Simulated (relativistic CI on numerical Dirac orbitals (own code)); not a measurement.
**What each ingredient does to the levels of Cm⁸²⁺**

Base calculation: Dirac-Coulomb-Breit CI, KLI orbitals optimised for each configuration, model QED (radiative potential, 1s self-energy scaled to tabulated hydrogen-like ionisation energies), unscaled Slater integrals.

CI space (outside the closed core [Ne]): 3s2 3p2, 3s2 3p 3d, 3s 3p3, 3s2 3d2, 3p4, 3s 3p2 3d, 3p2 3d2, 3s 3p 3d2, 3p3 3d, 3s2 3d 4s, 3s2 3d 4p, 3s2 3p 4s, 3s 3p 3d 4s, 3s2 3p 4p, 3p3 4s, 3s 3p 3d 4p. Levels of other configurations are missing.

Variants: (1) P86 correlation estimate; (2) one mean potential for all configurations. Shifts of the energy above 3s2 3p2 3P_0, in eV, for the lowest level and the first level of each name with at least 55 % of one term (blank where a level changes its place among those of its configuration and J or its character, or is not in the variant):

| Level | Base | Δ(1) | Δ(2) |
| --- | --- | --- | --- |
| 3s2 3p2 3P_0 | 0.00 | 0.00 | 0.00 |
| 3s2 3p2 3P_1 | 1284.49 | 0.00 | +0.01 |
| 3s2 3p2 1D_2 | 1296.52 | 0.00 | +0.01 |
| 3s2 3p 3d 3F°_2 | 1589.95 | +0.19 | -0.43 |
| 3s2 3p2 3P_2 | 2592.65 | 0.00 | +0.03 |
| 3s2 3p2 1S_0 | 2621.07 | 0.00 | +0.03 |
| 3s 3p3 3D°_3 | 2844.14 | +0.11 | +0.23 |
| 3s 3p3 3P°_0 | 2855.20 | +0.13 | +0.11 |
| 3s2 3p 3d 3P°_0 | 2944.24 | +0.17 | -0.28 |
| 3s 3p2 3d 5D_0 | 3112.00 | +0.28 | -0.14 |
| 3s2 3p 3d 3F°_4 | 3163.95 | +0.19 | -0.43 |
| 3s2 3p 3d 3D°_3 | 3206.52 | +0.19 | -0.44 |
| 3s2 3p 3d 1P°_1 | 3222.55 | +0.19 | -0.44 |
| 3s 3p2 3d 3G_5 | 3413.57 | +0.28 | -0.18 |

At this charge energies of transitions that change n are usually good to better than 1 %, and those within a shell (Δn = 0) to a few per cent.

Ionisation energy from the two ground configurations alone: base 12741 eV. The NIST ASD value (theoretical) is 12740 eV.

LS names give the leading component of a level, which can be under half, so a name can repeat, a term be missing and a line seem to break the LS rules.

Run times: 3 timed runs behind this took 0.57 to 0.73 s of wall time each, on one thread (processor not recorded).
